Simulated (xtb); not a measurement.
xtb input (GFN1-xTB):

```bash
xtb mol.xyz --gfn 1 --sp --chrg 1 --uhf 0
```
mol.xyz:
```
3

B     -0.00000000    -0.00000000    -0.65016523
F      0.00000000     0.00000000     0.56413896
H     -0.00000000    -0.00000000    -1.82642451
```

Output:

```
           -------------------------------------------------
          |                Calculation Setup                |
           -------------------------------------------------

           -------------------------------------------------
          |                 G F N 1 - x T B                 |
           -------------------------------------------------

        Reference                      10.1021/acs.jctc.7b00118
      * Hamiltonian:
        H0-scaling (s, p, d)           1.850000    2.250000    2.000000
        zeta-weighting                 0.000000
      * Dispersion:
        s8                             2.400000
        a1                             0.630000
        a2                             5.000000
        s9                             0.000000
      * Repulsion:
        kExp                           1.500000
        rExp                           1.000000
      * Coulomb:
        alpha                          2.000000
        third order                    atomic
        anisotropic                    false
      * Halogen bond correction:
        rad-scale                      1.300000
        damping                        0.440000

          ...................................................
          :                      SETUP                      :
          :.................................................:
          :  # basis functions                  10          :
          :  # atomic orbitals                  10          :
          :  # shells                            6          :
          :  # electrons                        10          :
          :  # halogen bonds                     0          :
          :  max. iterations                   250          :
          :  Hamiltonian                  GFN1-xTB          :
          :  restarted?                      false          :
          :  GBSA solvation                  false          :
          :  PC potential                    false          :
          :  electronic temp.          300.0000000     K    :
          :  accuracy                    1.0000000          :
          :  -> integral cutoff          0.2500000E+02      :
          :  -> integral neglect         0.1000000E-07      :
          :  -> SCF convergence          0.1000000E-05 Eh   :
          :  -> wf. convergence          0.2000000E-04 e    :
          :  Broyden damping             0.4000000          :
          :  net charge                          1          :
          :  unpaired electrons                  0          :
          ...................................................

 iter      E             dE          RMSdq      gap      omega  full diag
   1     -6.5161404 -0.651614E+01  0.562E+00    7.62       0.0  T
   2     -6.5624694 -0.463290E-01  0.294E+00    6.87       1.0  T
   3     -6.5687848 -0.631534E-02  0.161E+00    6.98       1.0  T
   4     -6.5704181 -0.163336E-02  0.354E-01    6.85       1.0  T
   5     -6.5707251 -0.306979E-03  0.658E-02    6.91       1.0  T
   6     -6.5707447 -0.195681E-04  0.697E-03    6.90       8.3  T
   7     -6.5707448 -0.149986E-06  0.259E-03    6.90      22.3  T
   8     -6.5707448 -0.257615E-07  0.548E-05    6.90    1054.1  T
   9     -6.5707448 -0.124594E-10  0.106E-07    6.90  100000.0  T

   *** convergence criteria satisfied after 9 iterations ***

         #    Occupation            Energy/Eh            Energy/eV
      -------------------------------------------------------------
         1        2.0000           -1.2599325             -34.2845
         2        2.0000           -0.9887234             -26.9045
         3        2.0000           -0.9586165             -26.0853
         4        2.0000           -0.9586165             -26.0853
         5        2.0000           -0.8792654             -23.9260 (HOMO)
         6                         -0.6255391             -17.0218 (LUMO)
         7                         -0.6255391             -17.0218
         8                         -0.4070130             -11.0754
         9                         -0.3717396             -10.1155
        10                          0.4554034              12.3922
      -------------------------------------------------------------
                  HL-Gap            0.2537264 Eh            6.9042 eV
             Fermi-level           -0.7524022 Eh          -20.4739 eV

 SCC (total)                   0 d,  0 h,  0 min,  0.001 sec
 SCC setup                      ...        0 min,  0.000 sec (  5.660%)
 Dispersion                     ...        0 min,  0.000 sec (  2.656%)
 classical contributions        ...        0 min,  0.000 sec (  1.064%)
 integral evaluation            ...        0 min,  0.000 sec ( 18.145%)
 iterations                     ...        0 min,  0.000 sec ( 45.484%)
 molecular gradient             ...        0 min,  0.000 sec ( 19.972%)
 printout                       ...        0 min,  0.000 sec (  6.526%)

         :::::::::::::::::::::::::::::::::::::::::::::::::::::
         ::                     SUMMARY                     ::
         :::::::::::::::::::::::::::::::::::::::::::::::::::::
         :: total energy              -6.515393377805 Eh    ::
         :: gradient norm              0.026000009442 Eh/a0 ::
         :: HOMO-LUMO gap              6.904245532020 eV    ::
         ::.................................................::
         :: SCC energy                -6.570744843740 Eh    ::
         :: -> electrostatic           0.187875368060 Eh    ::
         :: repulsion energy           0.055588919348 Eh    ::
         :: dispersion energy         -0.000237453412 Eh    ::
         :: halogen bond corr.         0.000000000000 Eh    ::
         :: add. restraining           0.000000000000 Eh    ::
         :: total charge               1.000000000000 e     ::
         :::::::::::::::::::::::::::::::::::::::::::::::::::::

           -------------------------------------------------
          |                Property Printout                |
           -------------------------------------------------

    * Orbital Energies and Occupations

         #    Occupation            Energy/Eh            Energy/eV
      -------------------------------------------------------------
         1        2.0000           -1.2599325             -34.2845
         2        2.0000           -0.9887234             -26.9045
         3        2.0000           -0.9586165             -26.0853
         4        2.0000           -0.9586165             -26.0853
         5        2.0000           -0.8792654             -23.9260 (HOMO)
         6                         -0.6255391             -17.0218 (LUMO)
         7                         -0.6255391             -17.0218
         8                         -0.4070130             -11.0754
         9                         -0.3717396             -10.1155
        10                          0.4554034              12.3922
      -------------------------------------------------------------
                  HL-Gap            0.2537264 Eh            6.9042 eV
             Fermi-level           -0.7524022 Eh          -20.4739 eV

  Mulliken/CM5 charges         n(s)   n(p)   n(d)
     1B     0.79520  0.62079   1.063  1.142  0.000
     2F     0.00942  0.07770   1.770  5.221  0.000
     3H     0.19539  0.30151   0.805  0.000  0.000

Wiberg/Mayer (AO) data.
largest (>0.10) Wiberg bond orders for each atom

 ---------------------------------------------------------------------------
     #   Z sym  total        # sym  WBO       # sym  WBO       # sym  WBO
 ---------------------------------------------------------------------------
     1   5 B    2.527 --     2 F    1.599     3 H    0.928
     2   9 F    1.628 --     1 B    1.599
     3   1 H    0.957 --     1 B    0.928
Note: The following floating-point exceptions are signalling: IEEE_DENORMAL
normal termination of xtb
 ---------------------------------------------------------------------------

Topologies differ in total number of bonds
Writing topology from bond orders to xtbtopo.mol

 dipole moment from electron density (au)
     X       Y       Z
  -0.0000   0.0000  -1.4940  total (Debye):    3.797

           -------------------------------------------------
          | TOTAL ENERGY               -6.515393377805 Eh   |
          | GRADIENT NORM               0.026000009442 Eh/α |
          | HOMO-LUMO GAP               6.904245532020 eV   |
           -------------------------------------------------

------------------------------------------------------------------------
------------------------------------------------------------------------
 total:
 SCF:
```
